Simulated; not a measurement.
The numbers below are computed, except where a source is named.
Ts, 117 electrons, occupied as [Rn] 5f14 6d10 7s2 7p5 (a chosen configuration; the ground configuration is not known). Code: a radial shooting solver on a logarithmic mesh with Libxc functionals. Model: Dirac Kohn-Sham, Wu-Cohen GGA, spin-unpolarised, spherical densities, finite nucleus; open shells fill j = l - 1/2 first; Fermi nuclear charge, rms radius 6.13 fm (estimated from 0.836 A^(1/3) + 0.57 fm).

Radial electron density D(r) = 4 pi r^2 rho(r):

| r (bohr) | D(r) (e/bohr) |
|---|---|
| 0.0005044 | 51.38 |
| 0.0006946 | 71.20 |
| 0.0009565 | 96.05 |
| 0.001317 | 125.7 |
| 0.001814 | 158.5 |
| 0.002518 | 191.4 |
| 0.003468 | 216.3 |
| 0.004776 | 226.6 |
| 0.006577 | 217.8 |
| 0.009057 | 196.5 |
| 0.01247 | 183.4 |
| 0.01718 | 199.0 |
| 0.02365 | 231.6 |
| 0.03257 | 234.1 |
| 0.04486 | 204.0 |
| 0.06178 | 215.6 |
| 0.08576 | 245.4 |
| 0.1181 | 194.2 |
| 0.1626 | 181.5 |
| 0.224 | 183.4 |
| 0.3084 | 101.7 |
| 0.4248 | 84.52 |
| 0.585 | 69.38 |
| 0.8056 | 38.03 |
| 1.109 | 22.19 |
| 1.528 | 11.92 |
| 2.121 | 5.359 |
| 2.921 | 2.167 |
| 4.022 | 0.7083 |
| 5.539 | 0.1447 |
| 7.628 | 0.01538 |
| 10.5 | 0.0005896 |

D(r) has 5 maxima, at r = 0.00485, 0.0282, 0.0831, 0.195, 0.449 bohr, and minima at 0.0126, 0.0498, 0.143, 0.383 bohr, inside which lie 2.34, 10.40, 30.26, 63.86 electrons.

Time and hardware: the calculation behind this took 0.24 s on one thread (processor not recorded).
